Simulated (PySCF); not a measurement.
These 2 structures share the formula C4H3BrS. Level of theory: PySCF, PBE0-D3(BJ)/def2-SVP geometry optimisation, gas phase. One conformer each; no zero-point energy, no entropy. No frequencies were run at this level. Point groups hold within 0.08 Å.

Question: Order them by energy at this level, lowest first, and give relative energies in kJ/mol.
A. `Brc1cccs1` (2-bromothiophene)
B. `Brc1ccsc1` (3-bromothiophene)

Answer: B (0.0), A (7.8).

Neighbours about 10 kJ/mol apart or less (Brc1ccsc1 and Brc1cccs1) can change places with a better method, another conformer or zero-point energy.

| SMILES | E (Eh) | E rel (kJ/mol) | dipole (D) | point group | A, B, C (MHz) |
| --- | --- | --- | --- | --- | --- |
| Brc1ccsc1 | -3125.40504 | 0.0 | 1.20 | Cs | 7102, 932.7, 824.4 |
| Brc1cccs1 | -3125.40207 | 7.8 | 1.41 | Cs | 5391, 1140, 940.8 |

Question: How do the relative energies change in single points at PBE0/pcSseg-1 (no added dispersion term) on the same geometries?

Answer: 
```
   SMILES  PBE0-D3(BJ)/def2-SVP (kJ/mol)  PBE0/pcSseg-1 (kJ/mol)  shift
Brc1ccsc1                            0.0                     0.0    0.0
Brc1cccs1                            7.8                     8.3   +0.5
```

Each column counts from its own lowest isomer. The order is unchanged; the largest shift is 0.5 kJ/mol.

Question: As an exercise, what shares would exp(−E/RT) give at 298.15 K from these electronic energies alone (no entropy, no degeneracies)?

Answer: RT = 2.479 kJ/mol: Brc1ccsc1 95.9 %, Brc1cccs1 4.1 %.

Wall times with 9 atoms in the input: PBE0/pcSseg-1 NMR shielding (2 runs), 11 to 21 s each; PBE0-D3(BJ)/def2-SVP geometry optimisation (2 runs), 36 to 41 s each. They ran on one thread of Intel Xeon at 2.3 GHz (where recorded). Each time covers all that its run computed. Some hosts were shared, so the times are rough.
